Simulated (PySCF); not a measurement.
Spectra and structures to be paired. The calculation used PySCF, TDDFT wB97X-D/def2-SVPD, vertical, gas phase, core orbitals frozen in the response. Geometries: PBE0-D3(BJ)/def2-SVP; one conformer of each isolated species. Triplets are in the Tamm–Dancoff approximation. Relativistic effects are left out although some hold elements past zinc.

A. `FCCBr`
B. `C[NH2]->[Ga]([CH3])([CH3])[CH3]`
C. `C[N+]#[C-]->[Cu][SH]`
D. `C[O+]1[GaH2-][O+](CF)[GaH2-]1`

Lowest singlet levels (six at most, fewer where fewer were computed) with oscillator strengths:

1. 196 nm (f 0.044); 193 nm (f 0.060); 174 nm (f 0.043); 173 nm (f 0.034); 168 nm (f 0.019); 163 nm (f 0.002); T1 6.23 eV
2. 314 nm (f 0.000); 282 nm (f 0.113); 269 nm (f 0.038); 265 nm (f 0.024); 241 nm (f 0.096); 236 nm (f 0.004 summed over 2 states); T1 3.91 eV
3. 199 nm (f 0.001); 196 nm (f 0.001); 157 nm (f 0.060); 155 nm (f 0.090); 142 nm (f 0.072); 141 nm (f 0.028); T1 5.60 eV
4. 197 nm (f 0.000); 181 nm (f 0.001); 173 nm (f 0.010); 165 nm (f 0.116); 163 nm (f 0.230); 161 nm (f 0.004)

Question: Which spectrum belongs to which structure?

Answer: 1 = B, 2 = C, 3 = A, 4 = D.
- A: S1 at 6.24 eV, HOMO→LUMO (92%); Löwdin shares by element: HOMO bromine 84%, carbon 11% or more; LUMO bromine 64%, carbon 23% or more; HOMO -9.99 and LUMO 1.41 eV.
- B: S1 at 6.33 eV, HOMO→LUMO (59%), HOMO-1→LUMO (30%); Löwdin shares by element: HOMO (one of a set within 0.03 eV) carbon 55% or more, gallium 20%, hydrogen 5% or more (atoms not listed hold the other 21%); LUMO gallium 39%, hydrogen 18% or more, carbon 9% or more (atoms not listed hold the other 34%); HOMO -8.60 and LUMO 1.43 eV.
- C: S1 at 3.95 eV, HOMO→LUMO (91%); for S1 the Löwdin share of copper is 11% in HOMO and 27% in LUMO; HOMO -7.45 and LUMO 0.41 eV.
- D: S1 at 6.30 eV, HOMO→LUMO (82%); Löwdin shares by element: HOMO hydrogen 23% or more, oxygen 17% or more, gallium 16% or more (atoms not listed hold the other 45%); LUMO gallium 42%, oxygen 9% or more, carbon 8% or more (atoms not listed hold the other 42%); HOMO -9.54 and LUMO 1.13 eV.
A and B have S1 within 0.10 eV of each other; their strongest listed levels stand at 8.01 eV (f 0.090) and 6.42 eV (f 0.060).
A and D have S1 within 0.07 eV of each other; their strongest listed levels stand at 8.01 eV (f 0.090) and 7.59 eV (f 0.230).
B and D have S1 within 0.04 eV of each other; their strongest listed levels stand at 6.42 eV (f 0.060) and 7.59 eV (f 0.230).

Cost: 4 timed runs behind this (TDDFT wB97X-D/def2-SVPD; inputs of 8 to 20 atoms) took 27 s to 2.3 min of wall time each, on one thread of Arm Neoverse N1 or Arm Neoverse V1. The hosts were shared with other jobs, which can slow a run.
